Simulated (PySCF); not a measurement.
Structure with atom numbers: `[CH3:1][CH:2]([CH3:3])[SiH2:4][O:5][SiH3:6]`. Each H is labelled by its parent atom.

GIAO PBE0/pcSseg-1 shifts (PySCF 2.14, gas phase, non-relativistic, equivalent atoms averaged), each against references optimised in the same way as the molecule (TMS, H2O).

On the GFN2-xTB geometry: C2 19.9, C1/C3 18.3, Si4 -17.7, Si6 -44.4, O5 5.5, H(Si6) 5.18, H(Si4) 4.90, H(C2) 1.16, H(C1)/H(C3) 1.09 ppm.

**Question.** What changes on the PBE0-D3(BJ)/def2-SVP geometry?

**Answer.** 
```json
{"atoms": "C2", "δ (ppm)": "16.3", "change": "-3.6"}
{"atoms": "C1/C3", "δ (ppm)": "16.8", "change": "-1.5"}
{"atoms": "Si4", "δ (ppm)": "-10.5", "change": "+7.2"}
{"atoms": "Si6", "δ (ppm)": "-42.1", "change": "+2.3"}
{"atoms": "O5", "δ (ppm)": "5.5", "change": "+0.0"}
{"atoms": "H(Si6)", "δ (ppm)": "5.08", "change": "-0.10"}
{"atoms": "H(Si4)", "δ (ppm)": "4.75", "change": "-0.15"}
{"atoms": "H(C2)", "δ (ppm)": "0.88", "change": "-0.28"}
{"atoms": "H(C1)/H(C3)", "δ (ppm)": "1.01", "change": "-0.08"}
```

Bonds between heavy atoms that differ most (equivalent bonds averaged): Si4–O5 1.620 → 1.654 Å, O5–Si6 1.617 → 1.644 Å, C2–Si4 1.908 → 1.883 Å. Mean change of bonds to hydrogen: C–H +0.013 Å, Si–H +0.032 Å.

Of two timed runs behind this (PBE0/pcSseg-1 NMR shielding; inputs of 18 atoms), the shorter needed 44 s of wall time and the longer 49 s, on one thread of AMD EPYC or Arm Neoverse N1. The hosts were shared with other jobs, which can slow a run.
